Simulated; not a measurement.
Coupled-cluster diagnostics for InH2(NMe2) (C₂H₈InN).

Geometry of the singlet (PBE0-D4/def2-SVP):

```
atom   x (Å)   y (Å)   z (Å)
  C1   0.879  -0.081   1.122
  C2   0.445  -0.724  -1.147
 In3  -1.754   1.066   0.034
  N4  -0.015   0.007   0.001
  H5  -2.637   1.008  -1.440
  H6  -2.067   1.850   1.532
  H7   1.028  -1.129   1.457
  H8   0.496   0.488   1.983
  H9   1.888   0.318   0.885
 H10  -0.264  -0.637  -1.985
 H11   1.430  -0.360  -1.508
 H12   0.571  -1.806  -0.932
```

In the def2 sets In takes a core potential; there is no spin–orbit coupling. Correlated methods freeze 7 core orbitals; core or outer-core shells of In are correlated, in sets that lack core-valence functions. Another isomer (singlet) lies 1.06 eV lower at PBE0-D4/def2-TZVP; other spin states weren't run for this one.

(1) Estimate the CCSD(T) correlation energy, the shares of MP2 and (T), T1 and the reference's ⟨S²⟩ for: charge 0, singlet, own geometry in def2-SVP; and the rough time on 2 threads of Arm Neoverse V2 on a shared host.

## Answers

(1) 
| state | basis | correlation (eV) | MP2 share (%) | (T) share (%) | T1 | ⟨S²⟩ (pure) | wall time |
| --- | --- | --- | --- | --- | --- | --- | --- |
| charge 0, singlet, own geometry | def2-SVP | -17.220 | 88.5 | 3.0 | 0.016 | 0.00 (0.00) | 15 s |
Customary marks for T1 are 0.02 (closed shells), 0.045 (open shells) and about 0.05 (3d metals). T1 stays under 0.02 throughout.
